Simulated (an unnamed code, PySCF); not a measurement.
(1E)-1-chloro-1-fluorobuta-1,3-diene (C4H4ClF), SMILES F/C(=C\C=C)Cl. Atoms are numbered in the order given.

```xyz
10

C     -0.4408    -3.1043     0.0000
C      0.2098    -1.9252     0.0000
C     -0.4546    -0.6390     0.0000
C      0.2069     0.5332     0.0000
F      1.5326     0.6063     0.0000
Cl    -0.5365     2.0830     0.0000
H     -1.5349    -3.1518     0.0000
H      0.1036    -4.0517     0.0000
H      1.3058    -1.9114     0.0000
H     -1.5468    -0.5962     0.0000
```

Coordinates come from a r2SCAN-D4/def2-SVP optimisation. One conformer was computed; it need not be the lowest.

Two levels are set side by side: PBE-D3(BJ)/def2-SVP (unnamed code) and r2SCAN-D4/def2-SVP (unnamed code). Each level has its own optimised geometry; the coordinates shown are those of the second. Frequencies come from the Hessian of PySCF at each geometry. Differences are taken from unrounded values.

```json
[
 {"quantity": "mean bond length (Å)", "r2SCAN-D4": "1.285"},
 {"quantity": "bond C1–C2 (Å)", "r2SCAN-D4": "1.347"},
 {"quantity": "bond C2–C3 (Å)", "r2SCAN-D4": "1.448"},
 {"quantity": "bond C3–C4 (Å)", "r2SCAN-D4": "1.346"},
 {"quantity": "bond C4–F5 (Å)", "r2SCAN-D4": "1.328"},
 {"quantity": "bond C4–Cl6 (Å)", "r2SCAN-D4": "1.719"},
 {"quantity": "bond C1–H7 (Å)", "r2SCAN-D4": "1.095"},
 {"quantity": "bond C1–H8 (Å)", "r2SCAN-D4": "1.093"},
 {"quantity": "bond C2–H9 (Å)", "r2SCAN-D4": "1.096"},
 {"quantity": "bond C3–H10 (Å)", "r2SCAN-D4": "1.093"},
 {"quantity": "highest harmonic wavenumber (cm⁻¹)", "r2SCAN-D4": "3253"},
 {"quantity": "mean harmonic wavenumber (cm⁻¹)", "r2SCAN-D4": "1251"},
 {"quantity": "zero-point energy (kcal/mol)", "r2SCAN-D4": "42.92"}
]
```

**Question.** What does PBE-D3(BJ) give, and how far is it from r2SCAN-D4? (The exact figures need the calculation; the answer reports its results.)

**Answer.** 
```json
[
 {"quantity": "mean bond length (Å)", "PBE-D3(BJ)": "1.292", "PBE-D3(BJ) minus r2SCAN-D4": "0.007"},
 {"quantity": "bond C1–C2 (Å)", "PBE-D3(BJ)": "1.354", "PBE-D3(BJ) minus r2SCAN-D4": "0.007"},
 {"quantity": "bond C2–C3 (Å)", "PBE-D3(BJ)": "1.451", "PBE-D3(BJ) minus r2SCAN-D4": "0.003"},
 {"quantity": "bond C3–C4 (Å)", "PBE-D3(BJ)": "1.354", "PBE-D3(BJ) minus r2SCAN-D4": "0.008"},
 {"quantity": "bond C4–F5 (Å)", "PBE-D3(BJ)": "1.335", "PBE-D3(BJ) minus r2SCAN-D4": "0.008"},
 {"quantity": "bond C4–Cl6 (Å)", "PBE-D3(BJ)": "1.726", "PBE-D3(BJ) minus r2SCAN-D4": "0.007"},
 {"quantity": "bond C1–H7 (Å)", "PBE-D3(BJ)": "1.102", "PBE-D3(BJ) minus r2SCAN-D4": "0.007"},
 {"quantity": "bond C1–H8 (Å)", "PBE-D3(BJ)": "1.100", "PBE-D3(BJ) minus r2SCAN-D4": "0.007"},
 {"quantity": "bond C2–H9 (Å)", "PBE-D3(BJ)": "1.103", "PBE-D3(BJ) minus r2SCAN-D4": "0.007"},
 {"quantity": "bond C3–H10 (Å)", "PBE-D3(BJ)": "1.100", "PBE-D3(BJ) minus r2SCAN-D4": "0.007"},
 {"quantity": "highest harmonic wavenumber (cm⁻¹)", "PBE-D3(BJ)": "3182", "PBE-D3(BJ) minus r2SCAN-D4": "-71"},
 {"quantity": "mean harmonic wavenumber (cm⁻¹)", "PBE-D3(BJ)": "1220", "PBE-D3(BJ) minus r2SCAN-D4": "-31"},
 {"quantity": "zero-point energy (kcal/mol)", "PBE-D3(BJ)": "41.87", "PBE-D3(BJ) minus r2SCAN-D4": "-1.05"}
]
```
